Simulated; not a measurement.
The curium ion Cm4+, 92 electrons, occupied as [Rn] 5f6 (the NIST ground configuration). All-electron calculation, scalar-relativistic Kohn-Sham, PBE, spin-polarised, spherical densities, point nucleus; open shells are filled with parallel spins first (spin-orbit coupling, left out, can overturn this in heavy ions). Program: a radial shooting solver on a logarithmic mesh with Libxc functionals.

Radial electron density D(r) = 4 pi r^2 rho(r):

r (bohr),D(r) (e/bohr),spin D(r)
0.0008115,21.68,-0.0000402
0.0009372,25.96,-0.0000478
0.001082,30.97,-0.0000567
0.00125,36.79,-0.0000668
0.001455,43.86,-0.0000789
0.001681,51.51,-0.0000917
0.001941,60.06,-0.000106
0.002241,69.48,-0.000120
0.002589,79.65,-0.000136
0.003014,90.94,-0.000152
0.00348,101.8,-0.000167
0.004019,112.5,-0.000181
0.004642,122.3,-0.000193
0.005404,131.0,-0.000204
0.006241,137.0,-0.000213
0.007208,140.3,-0.000224
0.008324,140.5,-0.000243
0.009613,137.9,-0.000276
0.01119,132.7,-0.000342
0.01292,127.3,-0.000452
0.01493,123.3,-0.000627
0.01724,123.3,-0.000890
0.02007,129.4,-0.00128
0.02318,141.7,-0.00178
0.02677,158.5,-0.00239
0.03091,175.8,-0.00307
0.0357,188.2,-0.00371
0.04156,190.7,-0.00390
0.048,182.0,-0.00257
0.05543,166.9,0.00276
0.06402,154.1,0.0174
0.07452,152.5,0.0537
0.08607,164.1,0.124
0.0994,179.8,0.251
0.1148,185.2,0.454
0.1326,171.6,0.740
0.1543,142.8,1.10
0.1782,120.5,1.43
0.2058,117.2,1.62
0.2377,128.8,1.55
0.2768,136.2,1.15
0.3196,123.2,0.564
0.3691,94.32,0.0691
0.4263,65.98,0.0335
0.4923,50.29,0.732
0.5731,45.81,2.25
0.6619,43.57,4.04
0.7644,37.63,5.54
0.8828,29.27,6.26
1.028,21.59,6.00
1.187,16.66,5.01
1.371,13.02,3.67
1.583,9.558,2.34
1.828,6.158,1.28
2.128,3.209,0.571
2.458,1.412,0.221
2.839,0.4991,0.0715
3.278,0.1376,0.0193
3.817,0.02574,0.00388
4.408,0.003742,0.000668
5.09,0.0003764,0.0000867

D(r) has 4 maxima, at r = 0.00781, 0.0396, 0.112, 0.272 bohr, and minima at 0.0162, 0.0705, 0.196 bohr, inside which lie 1.83, 10.82, 30.23 electrons.

Time and hardware: the run behind this needed 0.4 s on one thread (processor not recorded).
